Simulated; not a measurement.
Results of a calculation; reference values are marked as such.
Excited configurations of Es IV: one electron is placed in a higher orbital outside [Rn] 5f9. The ground configuration is [Rn] 5f10. Code: a radial shooting solver on a logarithmic mesh with Libxc functionals. Model: scalar-relativistic Kohn-Sham, PBE, spin-polarised, spherical densities, point nucleus; open shells are filled with parallel spins first (spin-orbit coupling, left out, can overturn this in heavy ions). Excitation = E - E(ground); binding = E(ion) - E, where the ion is the core of charge +4; n* = 4/sqrt(2 binding) in atomic units, and the quantum defect is n - n*.

outer orbital,excitation (eV),binding (eV),n*,quantum defect,eigenvalue (eV)
6d,9.849,30.566,2.669,3.331,-25.759
6f,26.317,14.098,3.929,2.071,-11.898
7s,9.949,30.466,2.673,4.327,-26.863
7p,17.721,22.694,3.097,3.903,-19.977
7d,25.065,15.350,3.766,3.234,-13.559
7f,31.091,9.324,4.832,2.168,-8.147

The Delta-SCF ionisation energy is 40.415 eV (NIST Atomic Spectra Database: 38.8 eV, semi-empirical). Self-interaction in the functional shifts the binding energies and quantum defects, so they are the method's values and not measured ones. Open shells are spherical and high-spin; term and fine-structure splittings are not resolved. Spin-orbit splitting is averaged out at the scalar-relativistic level.

Run times: 8 timed runs behind this took 0.36 to 0.43 s of wall time each (median 0.38 s), on one thread (processor not recorded).
